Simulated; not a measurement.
## One elementary step

Start structure (SiNH₆OF, closed shell), relaxed at PBE0-D4/def2-TZVP:

```
atom    x (Å)    y (Å)    z (Å)
 Si1  -0.0182   0.1381   0.9292
  F2   1.4810   0.3854   0.4096
  H3  -0.3850  -1.2756   0.6939
  H4  -0.9496   1.1825   0.4754
  O5   0.0124   0.3877   2.5576
  H6   0.4685  -0.8533  -2.0375
  N7  -0.1874  -0.1311  -1.7657
  H8   0.5174  -0.2238   3.0947
  H9  -1.0805  -0.3488  -2.1906
 H10   0.1411   0.7391  -2.1666
```

The step: SiH₃OF ([OH][SiH2][F]) + NH₃ → SiNH₅O ([NH2][SiH2][OH]) + HF; bonds formed: Si1–N7, F2–H6; bonds broken: Si1–F2, H6–N7. Computed with an electronic-structure code (basis: def2-TZVPP and def2-QZVPP); correlated methods freeze the cores. Extrapolation: Hartree–Fock as exp(−7.88 √X), correlation as X^−2.97. Energies below are by CCSD(T) at an estimated basis limit (MP2 extrapolated from triple and quadruple zeta, plus CCSD(T) − MP2 in triple zeta).

(1) What are the electronic barrier and the energy of the step, from the start structure to the end structure? (Judge from chemistry; the value comes from the calculation.)

T1 diagnostic: at most 0.013.

Results:

(1) Computed: Barrier 29.36 kcal/mol; step energy 13.64 kcal/mol (uphill); reverse barrier, their difference, 15.72 kcal/mol. Barrier and step energy count from the start structure, the reverse barrier from the end structure.

The saddle point: One imaginary mode of 443i cm⁻¹.
```tsv
pair	start (Å)	saddle (Å)	end (Å)
Si1–N7	2.71	1.86	1.76
F2–H6	2.92	1.33	0.97
Si1–F2	1.61	2.22	3.22
H6–N7	1.01	1.13	1.65
```

Zero-point energy (harmonic, PBE0-D4): ZPE is 44.75 kcal/mol at the start and 44.55 kcal/mol at the saddle, so the barrier goes from 29.36 to 29.16 kcal/mol.

The step is the kind of exchange with an N–H group that builds nitride films in atomic layer and chemical vapour deposition.

Labels in which every atom is bracketed show which atoms are joined, not bond orders.

For scale, one of the runs: CCSD(T)/def2-TZVPP, 219 basis functions (an equivalent command: `dft run in.yaml --threads 4`). Hardware: 4 CPU threads, shared host. Wall time 68 s; peak host memory 3.4 GiB.
